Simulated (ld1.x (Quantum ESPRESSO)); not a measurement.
Building the RRKJ potential for Ta (LDA (PZ), fully relativistic).

```json
{"Element": "tantalum", "Generator": "ld1.x (Quantum ESPRESSO) 7.5", "Type": "norm-conserving RRKJ (Kleinman–Bylander form)", "Functional": "LDA (PZ)", "Relativity": "fully relativistic", "Frozen core": "[Kr] 4d10 4f14", "Valence charge": "13", "Reference configuration": "5s2 5p6 5d3 6s0.5 6p0 (charge +1.5)", "Partial waves": "5s (bound): rc 1.75 bohr; 5d (bound): rc 1.95 bohr; 5p (bound): rc 2.20 bohr", "Local potential": "the p channel", "Core correction": "none"}
```

Open shells are filled in proportion to 2j + 1 (rel_dist='average').

Occupied shells without a wave of their own: 6s. They enter only through the test configuration that unscreens the potential.

All-electron outer shells of the reference configuration (LDA (PZ), scalar-relativistic, ld1.x):

```tsv
shell	level (eV)	outermost node (bohr)	outermost maximum (bohr)
5s	-84.56	0.54	0.98
5p	-50.93	0.58	1.13
4f	-36.31	–	0.44
6s	-15.30	1.32	2.61
5d	-14.60	0.65	1.56
6p	-9.70	1.57	3.31
```

Question: Tests: 5s2 5p6 5d3 6s2 6p0; 5s2 5p6 5d3 6s1 6p0; 5s2 5p6 5d3 6s0 6p0; 5s2 5p6 5d3 6s0 6p2; 5s2 5p6 5d2 6s2 6p0; 5s2 5p6 5d3 6s0 6p1; 5s2 5p5 5d3 6s2 6p0. Which has the largest error in its energy relative to the reference configuration, and how large is it?

Answer: 5s2 5p5 5d3 6s2 6p0, with +351 meV (all-electron minus pseudo) on +30.20 eV.

A Bessel basis up to 400 Ry misses an occupied level by 4.27 Ry, so cutoffs and ghosts were not judged. The potential misses its own reference levels by up to 6.1 eV, so it is not fit for use.

Time and hardware: the calculation behind this needed 2.7 s (wall time) on one thread (processor not recorded).
